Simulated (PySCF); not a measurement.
C₄H₁₂Cl₂Ga₂, neutral, multiplicity 1.

```xyz
20

Ga     1.6975     0.0000    -0.0015
Ga    -1.6975     0.0000    -0.0015
Cl     0.0000    -1.6934     0.0110
C      2.4454     0.0000     1.8035
H      3.0693     0.8924     1.9642
H      1.6360     0.0000     2.5472
H      3.0693    -0.8924     1.9642
C      2.4170     0.0000    -1.8181
H      3.0383     0.8924    -1.9887
H      3.0383    -0.8924    -1.9887
H      1.5962     0.0000    -2.5492
Cl     0.0000     1.6934     0.0110
C     -2.4454     0.0000     1.8035
H     -3.0693     0.8924     1.9642
H     -3.0693    -0.8924     1.9642
H     -1.6360     0.0000     2.5472
C     -2.4170     0.0000    -1.8181
H     -3.0383     0.8924    -1.9887
H     -1.5962     0.0000    -2.5492
H     -3.0383    -0.8924    -1.9887
```
Charge 0, spin multiplicity 1.

Geometry: PBE0-D3(BJ)/def2-SVP. The isomer is the one that the SMILES or the coordinates give; other isomers of the formula were not compared.

The numbers are results of PySCF with PBE/pcSseg-1, not measurements. Non-relativistic, no solvent.

Computed absolute GIAO shielding of each atom: isotropic value and principal components (ppm):
| atom | σ(iso) | σ11 | σ22 | σ33 | span |
|---|---|---|---|---|---|
| Ga1 | 1263.5 | 998.7 | 1036.7 | 1755.2 | 756.5 |
| Ga2 | 1263.5 | 998.7 | 1036.7 | 1755.2 | 756.5 |
| Cl3 | 865.3 | 757.5 | 910.1 | 928.3 | 170.9 |
| C4 | 177.8 | 170.2 | 172.9 | 190.4 | 20.2 |
| H5 | 31.0 | 26.2 | 27.5 | 39.1 | 12.9 |
| H6 | 30.7 | 25.2 | 30.5 | 36.4 | 11.1 |
| H7 | 31.0 | 26.2 | 27.5 | 39.1 | 12.9 |
| C8 | 177.8 | 170.3 | 172.9 | 190.3 | 20.0 |
| H9 | 30.9 | 26.3 | 27.5 | 39.1 | 12.9 |
| H10 | 30.9 | 26.3 | 27.5 | 39.1 | 12.9 |
| H11 | 30.7 | 25.2 | 30.6 | 36.3 | 11.1 |
| Cl12 | 865.3 | 757.5 | 910.1 | 928.3 | 170.9 |
| C13 | 177.8 | 170.2 | 172.9 | 190.4 | 20.2 |
| H14 | 31.0 | 26.2 | 27.5 | 39.1 | 12.9 |
| H15 | 31.0 | 26.2 | 27.5 | 39.1 | 12.9 |
| H16 | 30.7 | 25.2 | 30.5 | 36.4 | 11.1 |
| C17 | 177.8 | 170.3 | 172.9 | 190.3 | 20.0 |
| H18 | 30.9 | 26.3 | 27.5 | 39.1 | 12.9 |
| H19 | 30.7 | 25.2 | 30.6 | 36.3 | 11.1 |
| H20 | 30.9 | 26.3 | 27.5 | 39.1 | 12.9 |
